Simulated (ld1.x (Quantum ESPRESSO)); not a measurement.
Logarithmic derivatives: Ni (Z = 28), ultrasoft

| Quantity | Value |
| --- | --- |
| Element | Ni (Z = 28) |
| Generator | ld1.x (Quantum ESPRESSO) 7.5 |
| Type | ultrasoft |
| Functional | PBE |
| Relativity | fully relativistic |
| Frozen core | [Ne] 3s2 |
| Valence charge | 16 |
| Reference configuration | 3p6 3d8 4s0 4p0 (charge +2) |
| Partial waves | 4s (bound, empty): rcut 1.95, rcutus 2.15 bohr; 4s channel at 0.85 Ry: rcut 1.95, rcutus 2.15 bohr; 3p (bound): rcut 1.25, rcutus 1.55 bohr; 4p (bound, empty): rcut 1.25, rcutus 1.55 bohr; 3d (bound): rcut 1.65, rcutus 1.75 bohr; 3d channel at 0.05 Ry: rcut 1.65, rcutus 1.75 bohr |
| Local potential | all-electron potential smoothed inside 1.75 bohr (lloc = -1) |
| Core correction | none |
| Augmentation charge | PSQ, radius 1.35 bohr |

Open shells are filled in proportion to 2j + 1 (rel_dist='average').

The phase is arctan(r·u′/u) with u = r·R(r), unwrapped; energies in Ry, scanned from -9 to 5 Ry. A pole is an energy at which the radial function vanishes at the test radius. The pseudo phase is shifted by a multiple of π to meet the all-electron one at the reference energy, and phase errors are pseudo minus all-electron; the curves can meet again beyond the range given. Levels narrower than the energy grid can be missing from the lists of poles.

Problem. For each channel, where are the poles, and over which energies does the pseudopotential scatter like the atom?

Solution.

```csv
channel,radius (bohr),reference energy (Ry),"poles, all-electron","poles, pseudo",unbroken range about the reference energy with phases within 0.05 rad,phase error 1 Ry above the reference energy (rad)
s,2.34,-1.59,0.61,"0.61, 4.52",below 3.6,-0.000
p1/2,2.34,-1.11,"-6.78, 1.75","-6.78, 1.74",the whole range,-0.000
p3/2,2.34,-1.10,"-6.61, 1.83","-6.61, 1.81",the whole range,-0.000
d3/2,2.34,-2.10,"-1.96, 3.82","-1.96, 3.84",the whole range,+0.000
d5/2,2.34,-2.08,"-1.94, 3.83","-1.94, 3.86",the whole range,+0.000
```

Phases in the p3/2 channel:

```json
{"E (Ry)": "-9.00", "all-electron": "1.410", "pseudo": "1.410"}
{"E (Ry)": "-8.76", "all-electron": "1.407", "pseudo": "1.407"}
{"E (Ry)": "-8.52", "all-electron": "1.403", "pseudo": "1.403"}
{"E (Ry)": "-8.28", "all-electron": "1.400", "pseudo": "1.400"}
{"E (Ry)": "-8.04", "all-electron": "1.396", "pseudo": "1.396"}
{"E (Ry)": "-7.80", "all-electron": "1.392", "pseudo": "1.392"}
{"E (Ry)": "-7.56", "all-electron": "1.387", "pseudo": "1.387"}
{"E (Ry)": "-7.32", "all-electron": "1.380", "pseudo": "1.380"}
{"E (Ry)": "-7.08", "all-electron": "1.371", "pseudo": "1.371"}
{"E (Ry)": "-6.84", "all-electron": "1.347", "pseudo": "1.347"}
{"E (Ry)": "-6.60", "all-electron": "-1.653", "pseudo": "-1.653"}
{"E (Ry)": "-6.36", "all-electron": "-1.748", "pseudo": "-1.748"}
{"E (Ry)": "-6.12", "all-electron": "-1.763", "pseudo": "-1.763"}
{"E (Ry)": "-5.88", "all-electron": "-1.773", "pseudo": "-1.773"}
{"E (Ry)": "-5.64", "all-electron": "-1.781", "pseudo": "-1.781"}
{"E (Ry)": "-5.40", "all-electron": "-1.789", "pseudo": "-1.789"}
{"E (Ry)": "-5.16", "all-electron": "-1.798", "pseudo": "-1.798"}
{"E (Ry)": "-4.92", "all-electron": "-1.806", "pseudo": "-1.806"}
{"E (Ry)": "-4.68", "all-electron": "-1.816", "pseudo": "-1.816"}
{"E (Ry)": "-4.44", "all-electron": "-1.827", "pseudo": "-1.827"}
{"E (Ry)": "-4.20", "all-electron": "-1.839", "pseudo": "-1.839"}
{"E (Ry)": "-3.96", "all-electron": "-1.853", "pseudo": "-1.853"}
{"E (Ry)": "-3.72", "all-electron": "-1.869", "pseudo": "-1.869"}
{"E (Ry)": "-3.48", "all-electron": "-1.887", "pseudo": "-1.888"}
{"E (Ry)": "-3.24", "all-electron": "-1.909", "pseudo": "-1.909"}
{"E (Ry)": "-3.00", "all-electron": "-1.936", "pseudo": "-1.936"}
{"E (Ry)": "-2.76", "all-electron": "-1.968", "pseudo": "-1.968"}
{"E (Ry)": "-2.52", "all-electron": "-2.009", "pseudo": "-2.009"}
{"E (Ry)": "-2.28", "all-electron": "-2.063", "pseudo": "-2.063"}
{"E (Ry)": "-2.04", "all-electron": "-2.135", "pseudo": "-2.135"}
{"E (Ry)": "-1.80", "all-electron": "-2.238", "pseudo": "-2.238"}
{"E (Ry)": "-1.56", "all-electron": "-2.392", "pseudo": "-2.392"}
{"E (Ry)": "-1.32", "all-electron": "-2.633", "pseudo": "-2.633"}
{"E (Ry)": "-1.08", "all-electron": "-3.002", "pseudo": "-3.002"}
{"E (Ry)": "-0.84", "all-electron": "-3.461", "pseudo": "-3.461"}
{"E (Ry)": "-0.60", "all-electron": "-3.858", "pseudo": "-3.858"}
{"E (Ry)": "-0.36", "all-electron": "-4.126", "pseudo": "-4.126"}
{"E (Ry)": "-0.12", "all-electron": "-4.296", "pseudo": "-4.297"}
{"E (Ry)": "0.12", "all-electron": "-4.410", "pseudo": "-4.410"}
{"E (Ry)": "0.36", "all-electron": "-4.489", "pseudo": "-4.489"}
{"E (Ry)": "0.60", "all-electron": "-4.548", "pseudo": "-4.548"}
{"E (Ry)": "0.84", "all-electron": "-4.593", "pseudo": "-4.594"}
{"E (Ry)": "1.08", "all-electron": "-4.630", "pseudo": "-4.631"}
{"E (Ry)": "1.32", "all-electron": "-4.660", "pseudo": "-4.661"}
{"E (Ry)": "1.56", "all-electron": "-4.687", "pseudo": "-4.688"}
{"E (Ry)": "1.80", "all-electron": "-4.710", "pseudo": "-4.711"}
{"E (Ry)": "2.04", "all-electron": "-4.731", "pseudo": "-4.732"}
{"E (Ry)": "2.28", "all-electron": "-4.751", "pseudo": "-4.752"}
{"E (Ry)": "2.52", "all-electron": "-4.769", "pseudo": "-4.771"}
{"E (Ry)": "2.76", "all-electron": "-4.788", "pseudo": "-4.790"}
{"E (Ry)": "3.00", "all-electron": "-4.806", "pseudo": "-4.809"}
{"E (Ry)": "3.24", "all-electron": "-4.825", "pseudo": "-4.828"}
{"E (Ry)": "3.48", "all-electron": "-4.844", "pseudo": "-4.848"}
{"E (Ry)": "3.72", "all-electron": "-4.865", "pseudo": "-4.870"}
{"E (Ry)": "3.96", "all-electron": "-4.888", "pseudo": "-4.895"}
{"E (Ry)": "4.20", "all-electron": "-4.915", "pseudo": "-4.923"}
{"E (Ry)": "4.44", "all-electron": "-4.946", "pseudo": "-4.957"}
{"E (Ry)": "4.68", "all-electron": "-4.982", "pseudo": "-4.998"}
{"E (Ry)": "4.92", "all-electron": "-5.028", "pseudo": "-5.051"}
```

The run behind this needed 1.4 s of wall time on one thread (processor not recorded).
